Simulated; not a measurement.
PBE against PBE0 for Al(Me)(OSiH3), multiplicity 2. Each level is taken at its own relaxed geometries (where no basis is named, def2-TZVP; DFT functionals carry a dispersion term only where D3 is named).

The structure compared is the lowest at PBE0 among those that both levels reach and that pass the checks made (modes over 15 cm⁻¹, clear bonding, no singlet with degenerate open orbitals and, where defined, T1 under 0.022 for singlets or 0.03 for open shells and <S²> within 0.1 of the pure value). Its geometry at PBE0:

```xyz
10

Al     0.6739    -0.8666     0.7843
C     -0.0424    -0.0289     2.4142
H      0.3091    -0.5086     3.3285
H     -1.1361    -0.0735     2.3891
H      0.2501     1.0259     2.4333
O      0.1825    -0.2007    -0.6969
Si    -0.0109     0.0908    -2.2843
H     -1.4445    -0.0469    -2.6569
H      0.7837    -0.8645    -3.1047
H      0.4346     1.4731    -2.6065
```
Charge 0, spin multiplicity 2.

| quantity | PBE | PBE0 | PBE − PBE0 |
|---|---|---|---|
| mean C–Al bond (Å) | 1.983 | 1.968 | +0.015 |
| mean C–H bond (Å) | 1.100 | 1.093 | +0.007 |
| mean O–Al bond (Å) | 1.715 | 1.697 | +0.019 |
| mean O–Si bond (Å) | 1.644 | 1.625 | +0.019 |
| mean Si–H bond (Å) | 1.497 | 1.488 | +0.009 |
| highest mode (cm⁻¹) | 3073 | 3150 | -77 |
| harmonic zero-point energy (kcal/mol) | 39.17 | 40.40 | -1.23 |

The ab initio and DFT runs are unrestricted. Only some starts were tried; other isomers or loose complexes may lie lower. Modes are matched by rank, not by symmetry. 

PBE0 is itself an approximate functional, so these are differences between two approximations. Differences are taken before rounding.
Like structures have the same bonds, angles within 12° and torsions within 30°; open shells and d-metal species must also agree within 0.045 Å and 12 % in the top mode, and such a diatomic may not be both longer by over 0.015 Å and stiffer by over 3 % at one level, to screen out the grossest mismatches of electronic state.
Bonds are judged by distance (1.2 times the sum of covalent radii, 1.32 for bridging hydrogen, 1.5 where pieces are held stiffly; atoms across a flat four-ring of two O, N, S or halogen bridges, and doubly bridged s-block atoms, are not joined).
